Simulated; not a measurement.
Reaction (ligand exchange at the Si–O bond): `C[SiH2][AlH][O][SiH3]` + `[OH][GaH2]` → `[SiH3][O][GaH2]` + `C[SiH2][AlH][OH]`

Computed with an electronic-structure code on PBE0-D4/def2-TZVP structures; ΔE is electronic, products minus reactants. CCSD(T)/CBS adds triple-zeta CCSD(T) − MP2 to the extrapolated MP2 energy (def2 sets, frozen cores). For Ga outer-core shells are correlated without core-valence functions, which leaves a few kJ/mol of doubt a bond. Scalar relativity is left out up to krypton. One conformer a species, not always the lowest.

`C[SiH2][AlH][O][SiH3]`:

```xyz
14

C     1.187    1.579   -0.730
Si    1.392    0.985    1.045
Al   -0.176   -0.802    1.650
O    -1.193   -1.387    0.431
Si   -1.908   -1.607   -1.010
H     0.183    1.977   -0.892
H     1.908    2.365   -0.964
H     1.336    0.757   -1.434
H     1.224    2.137    1.982
H     2.792    0.501    1.251
H    -0.337   -1.475    3.076
H    -3.313   -1.124   -0.961
H    -1.188   -0.857   -2.078
H    -1.906   -3.051   -1.365
```

`[OH][GaH2]`:

```xyz
5

O    -0.308    1.207    0.274
Ga    0.203   -0.499    0.112
H    -0.696    1.577   -0.521
H    -0.029   -1.193   -1.271
H     0.831   -1.092    1.406
```

`[SiH3][O][GaH2]`:

Cartesian coordinates in Å:
```
Si -0.343 -1.278 -0.333
O -0.098 -0.002 0.650
Ga 0.439 1.698 0.554
H -0.027 -0.941 -1.752
H -1.765 -1.710 -0.259
H 0.523 -2.413 0.083
H 0.456 2.430 1.926
H 0.815 2.216 -0.869
```

`C[SiH2][AlH][OH]`:

Cartesian coordinates in Å:
```
C -0.803 0.202 1.620
Si -0.571 -0.928 0.134
Al 0.877 0.018 -1.599
O 1.567 1.528 -1.223
H -1.258 1.148 1.316
H 0.160 0.431 2.082
H -1.445 -0.264 2.370
H -0.003 -2.236 0.584
H -1.903 -1.258 -0.460
H 1.225 -0.638 -3.009
H 2.152 1.997 -1.816
```

```csv
species,CCSD(T)/CBS(def2) energy (Eh)
`C[SiH2][AlH][O][SiH3]`,-938.90922
`[OH][GaH2]`,-2000.92981
`[SiH3][O][GaH2]`,-2291.24790
`C[SiH2][AlH][OH]`,-648.58826
```

(1) Work out ΔE.

Largest T1 diagnostic among the species: 0.015.

Results:

(1) ΔE = (-2291.24790) + (-648.58826) − (-938.90922) − (-2000.92981) = 0.00287 Eh = +1.8 kcal/mol.

Wall-clock times of runs on species here (5 to 14 atoms): PBE0-D4/def2-TZVP relaxation (4 runs), 13 s to 2.2 min each; PBE0-D4/def2-TZVP vibrational analysis (3 runs), 48 s to 2.4 min each. They ran on 2 to 4 threads of Arm Neoverse V2 or Intel Xeon Platinum 8488C (where recorded). Some hosts were shared, and the program was a development build.
